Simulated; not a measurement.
Calculated with an electronic-structure code (gas phase, PBE0-D4/def2-TZVP geometries, no zero-point term in ΔE). CCSD(T)/CBS adds triple-zeta CCSD(T) − MP2 to the extrapolated MP2 energy (def2 sets, frozen cores). This one scheme is used for every species. For Ge outer-core shells are correlated without core-valence functions, which leaves a few kJ/mol of doubt a bond. Scalar relativity is left out up to krypton. Each species was taken in one conformer, which may not be the lowest.

Consider the cleavage of the Ge–Al bond: `[Cl][AlH][GeH3]` + `O=CO` → `O=C[O][GeH3]` + `[AlH2][Cl]`.

| species | CCSD/CBS(def2) energy (Eh) |
| --- | --- |
| `[Cl][AlH][GeH3]` | -2780.34803 |
| `O=CO` | -189.57721 |
| `O=C[O][GeH3]` | -2266.89177 |
| `[AlH2][Cl]` | -703.03426 |

(1) Work out ΔE.

Largest T1 diagnostic among the species: 0.016.

Answers

(1) ΔE = (-2266.89177) + (-703.03426) − (-2780.34803) − (-189.57721) = -0.00079 Eh = -0.02 eV. CCSD(T)/CBS gives -0.02 eV.

Leaving LDA and LC-ωPBE aside and taking each functional with its dispersion term where it has one, the values, not all of them listed here, spread over 0.29 eV, from B97M-V to PBE-D4. In def2-TZVPP, CCSD(T) changes the Hartree–Fock value by +0.14 eV (the triples alone add −0.00 eV) and MP2 changes it by +0.09 eV. From BLYP to BHLYP (50 % exact exchange), in def2-TZVPP and without D4, ΔE moves by −0.09 eV.

Wall times of runs on species here (4 to 8 atoms): PBE-D4/def2-TZVPP single point (4 runs), 0.5 to 1.6 s each; PBE0-D4/def2-TZVP vibrational analysis (4 runs), 2.9 to 85 s each. They ran on 2 to 4 threads of various AMD EPYC, Arm Neoverse and Intel Xeon processors (where recorded). Some hosts were shared with other jobs. The program was a development build.
